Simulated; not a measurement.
Consider the redistribution: `[F][AlH][CH2][SiH3]` + `[CH3][InH][Br]` → `[F][AlH][Br]` + `[CH3][InH][CH2][SiH3]`.

Isolated molecules relaxed with PBE0-D4/def2-TZVP; ΔE leaves out vibrations. CCSD(T)/CBS is the MP2 limit (def2-TZVPP, def2-QZVPP) plus CCSD(T) − MP2 in def2-TZVPP, frozen cores. DFT in def2-TZVPP. B3LYP here is the variant with VWN-RPA as its local correlation; programs differ in this. def2 core potentials past Kr. For Br, In outer-core shells are correlated without core-valence functions, which leaves a few kJ/mol of doubt a bond. Scalar relativity is left out up to krypton. Each species was taken in one conformer, which may not be the lowest.

| level | ΔE (kJ/mol) | difference from CCSD(T)/CBS |
| --- | --- | --- |
| PBE-D4 | 20.3 | 7.5 |
| r2SCAN-D4 | 21.0 | 8.2 |
| B3LYP-D4 | 22.1 | 9.3 |
| ωB97X-V | 19.7 | 6.9 |
| ωB97M-V | 18.6 | 5.8 |
| B2PLYP | 19.2 | 6.4 |
| PBE | 21.9 | 9.1 |
| PBE0 | 21.9 | 9.1 |
| B3LYP | 24.6 | 11.8 |
| CCSD/def2-TZVPP | 12.7 | -0.1 |
| CCSD(T)/def2-TZVPP | 11.1 | -1.7 |
| HF/def2-QZVPP | 28.0 | 15.2 |
| SCS-MP2/def2-QZVPP | 11.7 | -1.1 |
| HF/CBS(def2) | 28.0 | 15.2 |
| MP2/CBS(def2) | 9.8 | -3.0 |
| CCSD/CBS(def2) | 14.4 | 1.6 |
| CCSD(T)/CBS | 12.8 | 0 |

Largest T1 diagnostic among the species: 0.012.

In def2-TZVPP, CCSD(T) changes the Hartree–Fock value by −17.2 kJ/mol (the triples alone add −1.6 kJ/mol) and MP2 changes it by −20.1 kJ/mol.

CCSD(T)/CBS has its own doubt, a few kJ/mol and more with outer-core shells, so smaller differences from it don't rank the levels.

Wall times of runs on species here (4 to 13 atoms): PBE-D4/def2-TZVPP single point (4 runs), 0.55 to 3.6 s each; r2SCAN-D4/def2-TZVPP single point (4 runs), 1.1 to 7 s each; MP2/def2-QZVPP single point (4 runs), 2.8 to 33 s each; CCSD(T)/def2-TZVPP single point (4 runs), 5 s to 5.3 min each. They ran on 2 to 4 threads of Arm Neoverse V1 (where recorded). Some hosts were shared, so the times are rough. The program was a development build.
